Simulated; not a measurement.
Question: All-electron calculation, Dirac Kohn-Sham, PBE, spin-unpolarised, spherical densities, point nucleus; open shells fill j = l - 1/2 first. Program: a radial shooting solver on a logarithmic mesh with Libxc functionals. Each species is in its NIST ground configuration. Rank Hs2+, Sg2+, Db2+, Rf2+, Bh2+ by radius at which the density is 0.001 e/bohr^3 (bohr), largest first.

Answer: Rf2+ 4.25, Db2+ 4.09, Sg2+ 4.06, Bh2+ 4.02, Hs2+ 3.98.

Time and hardware: 10 timed runs behind this took 0.29 to 0.32 s of wall time each (median 0.31 s), on one thread (processor not recorded).
